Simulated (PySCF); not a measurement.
C₂H₆BNO₂, SMILES C=COB(N)O.

Geometry: PBE-D3(BJ)/def2-SVP. This is a generated structure with no PubChem entry under its InChIKey; it may be hypothetical. Other conformers were not sampled.

Two levels are set side by side: PBE/def2-TZVP (PySCF) and ωB97X/def2-TZVP (PySCF). Same geometry, gas phase. Differences are taken from unrounded values.

```csv
quantity,ωB97X,PBE,PBE minus ωB97X
orbital gap (eV),11.69,4.98,-6.71
highest occupied level (eV),-9.21,-5.65,3.56
lowest empty level (eV),2.48,-0.67,-3.15
dipole moment (D),3.13,3.02,-0.11
mean polarisability (bohr³),52.6,55.5,2.8
```

Without exact exchange PBE keeps part of each electron's self-repulsion, which lifts occupied levels and narrows the gap. Loosely held outer electrons make PBE densities more polarisable. Differences between two approximate levels are no errors against the true value.

Rough cost on one machine, each run with all the roots and properties that it gave: ωB97X against PBE within a factor of 2.
